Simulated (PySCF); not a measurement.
Several molecules and their computed UV-vis stick spectra, shuffled. Computed with TDDFT B3LYP/def2-SVPD, vertical, gas phase, core orbitals frozen in the response in PySCF 2.14.0, density-fitted response routines. Geometries: GFN2-xTB; one conformer of each isolated species. Triplets are in the Tamm–Dancoff approximation.

A. `C=C[SiH2][C@H](Cl)[SiH2]O`
B. `C=CS(C)(=O)=O`
C. `CO[SiH2]N[SiH2]C#N`
D. `N[SiH2]P[SiH2][SiH3]`
E. `C#CC(C)(C)F`

Lowest singlet levels (six at most, fewer where fewer were computed) with oscillator strengths:

1. 221 nm (f 0.002); 201 nm (f 0.001); 194 nm (f 0.029); 192 nm (f 0.000); 177 nm (f 0.003); 176 nm (f 0.001); T1 5.35 eV
2. 195 nm (f 0.001); 181 nm (f 0.002); 174 nm (f 0.001); 167 nm (f 0.058); 161 nm (f 0.035); 151 nm (f 0.004); T1 5.43 eV
3. 235 nm (f 0.027); 219 nm (f 0.044); 215 nm (f 0.002); 211 nm (f 0.013); 201 nm (f 0.007); 199 nm (f 0.010); T1 4.78 eV
4. 218 nm (f 0.003); 206 nm (f 0.005); 189 nm (f 0.013); 180 nm (f 0.013); 167 nm (f 0.091); 164 nm (f 0.185); T1 4.51 eV
5. 209 nm (f 0.005); 202 nm (f 0.003); 193 nm (f 0.017); 190 nm (f 0.010); 187 nm (f 0.009); 184 nm (f 0.004); T1 4.39 eV

Task: Which spectrum belongs to which structure?

Result: 1 = C, 2 = E, 3 = D, 4 = B, 5 = A.
- A: S1 at 5.93 eV, HOMO→LUMO (66%), HOMO→LUMO+1 (30%); Löwdin shares by element: HOMO chlorine 41%, carbon 24% or more, silicon 17% (atoms not listed hold the other 17%); LUMO carbon 60% or more, silicon 10% or more, hydrogen 5% or more (atoms not listed hold the other 25%); HOMO -7.74 and LUMO -0.90 eV.
- B: S1 at 5.68 eV, HOMO→LUMO (93%); Löwdin shares by element: HOMO oxygen 55%, carbon 24% or more (atoms not listed hold the other 21%); LUMO carbon 70% or more, sulfur 7%, hydrogen 6% or more (atoms not listed hold the other 18%); HOMO -8.25 and LUMO -1.50 eV.
- C: S1 at 5.60 eV, HOMO→LUMO (98%); Löwdin shares by element: HOMO nitrogen 56% or more, silicon 21%, hydrogen 5% or more (atoms not listed hold the other 18%); LUMO silicon 34%, carbon 15% or more, nitrogen 15% or more (atoms not listed hold the other 36%); HOMO -7.68 and LUMO -1.02 eV.
- D: S1 at 5.28 eV, HOMO→LUMO (96%); Löwdin shares by element: HOMO phosphorus 60%, silicon 21% or more, hydrogen 6% or more; LUMO silicon 43%, phosphorus 24% (atoms not listed hold the other 33%); HOMO -6.84 and LUMO -0.63 eV.
- E: S1 at 6.36 eV, HOMO→LUMO (95%); Löwdin shares by element: HOMO carbon 88% or more; LUMO carbon 69% or more, fluorine 10% (atoms not listed hold the other 20%); HOMO -7.90 and LUMO 0.15 eV; point group Cs.
B and C have S1 within 0.08 eV of each other; their strongest listed levels stand at 7.57 eV (f 0.185) and 6.41 eV (f 0.029).

Run times: 5 timed runs behind this (TDDFT B3LYP/def2-SVPD; inputs of 12 to 16 atoms) took 16 to 53 s of wall time each (median 33 s), on one thread of Arm Neoverse V1 or Arm Neoverse V2 (where recorded). Some hosts were shared with other jobs, which can slow a run.
